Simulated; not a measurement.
C2H8MnN2O4S2²⁺, that is cis-[Mn(NCS)2(H2O)4]+ with one electron fewer. Charge 2, multiplicity 2. Geometry PBE-D4/def2-SVP, that of the charge +1 triplet; atoms count from 1.

```xyz
19

Mn   -0.061    0.219   -0.247
N     0.856   -1.382   -0.249
C     1.078   -2.475    0.248
S     1.422   -3.905    0.839
O    -1.019    2.059   -0.504
H    -1.403    2.314    0.362
H    -1.779    2.024   -1.123
N    -0.573    0.249    1.528
C    -0.379   -0.120    2.677
S    -0.195   -0.558    4.188
O     0.361    0.417   -2.285
H     0.879   -0.370   -2.559
H     0.928    1.187   -2.497
O    -1.814   -0.656   -0.712
H    -2.259   -0.830    0.147
H    -1.709   -1.537   -1.132
O     1.665    1.186    0.118
H     2.345    0.486    0.243
H     1.658    1.692    0.958
```

Single mean-field runs in def2-TZVP are fitted with def2-universal-jkfit. The charge 2 doublet is spin-contaminated (final ⟨S²⟩ up to 1.80, 0.75 for a pure state). At PBE0-D4/def2-TZVP a quartet of charge 2 lies 0.49 eV below the doublet at the same geometry.

Question: Estimate the Mulliken populations from the PBE0/def2-TZVP orbitals of the program.

Answer: 
```tsv
atom	charge (e)	spin (α − β)	d electrons
Mn1	0.46	1.98	5.37
N2	-0.22	-0.23	–
C3	0.12	0.12	–
S4	0.20	-0.37	–
O5	-0.49	-0.02	–
H6	0.40	0.00	–
H7	0.41	0.00	–
N8	-0.23	-0.22	–
C9	0.12	0.11	–
S10	0.19	-0.33	–
O11	-0.50	-0.02	–
H12	0.40	0.00	–
H13	0.41	0.00	–
O14	-0.45	-0.03	–
H15	0.40	0.00	–
H16	0.40	0.00	–
O17	-0.45	-0.02	–
H18	0.40	0.00	–
H19	0.41	0.00	–
```
Mulliken values depend strongly on the basis.

Question: Where does the spin sit?

Answer: Summed by element: Mn 1.98, N -0.45, C 0.23, S -0.70, O -0.08, H 0.02, of 1 unpaired in all. Largest on single atoms: Mn1 1.98, S4 -0.37, S10 -0.33.

Question: And the Mayer bond orders between heavy atoms (over 0.3)?

Answer: Mn1–N2 0.83 (1.84 Å); Mn1–O5 0.47 (2.09 Å); Mn1–N8 0.84 (1.85 Å); Mn1–O11 0.47 (2.09 Å); Mn1–O14 0.54 (2.01 Å); Mn1–O17 0.54 (2.01 Å); N2–C3 2.04 (1.22 Å); C3–S4 1.98 (1.58 Å); N8–C9 2.02 (1.22 Å); C9–S10 2.00 (1.58 Å).
